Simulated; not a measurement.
The numbers below are computed, except where a source is named.
Rf4+, configuration [Hg] 5f14 6p5 6f1 (not the ground configuration). Level of theory: scalar-relativistic Kohn-Sham, PBE, spin-polarised, spherical densities, point nucleus; open shells are filled with parallel spins first (spin-orbit coupling, left out, can overturn this in heavy ions) (a radial shooting solver on a logarithmic mesh with Libxc functionals).

Radial electron density D(r) = 4 pi r^2 rho(r):

r (bohr)   D(r) (e/bohr)    spin D(r)
0.0005686          23.56   -0.0000405
0.000783           34.09   -0.0000544
0.001078           48.47   -0.0000663
0.001485           67.25   -0.0000631
0.002045           90.26  -0.00000891
0.002816           115.7     0.000188
0.003878           139.5     0.000744
0.005341           155.2      0.00214
0.007297           156.7      0.00519
0.01005            145.0       0.0114
0.01384            134.8       0.0219
0.01906            149.7       0.0341
0.02624            190.7       0.0376
0.03614            212.4       0.0198
0.04977            183.7     -0.00121
0.06854            171.7       0.0293
0.09439            207.4       0.0682
0.13               177.1      0.00604
0.179              137.9       0.0556
0.2465             158.5        0.109
0.3395             98.44      0.00661
0.4675             58.70        0.269
0.6438             56.33       0.0223
0.8866             34.09        0.320
1.211              17.29         1.05
1.668              6.111        0.748
2.297              1.203        0.374
3.163             0.4078        0.365
4.357             0.2248        0.224
5.999            0.04501       0.0450
8.262           0.001950      0.00195

D(r) has 5 maxima, at r = 0.00642, 0.0350, 0.101, 0.241, 0.553 bohr, and minima at 0.0141, 0.0623, 0.173, 0.475 bohr, inside which lie 1.81, 10.66, 30.29, 63.07 electrons.

The calculation behind this needed 0.42 s on one thread (processor not recorded).
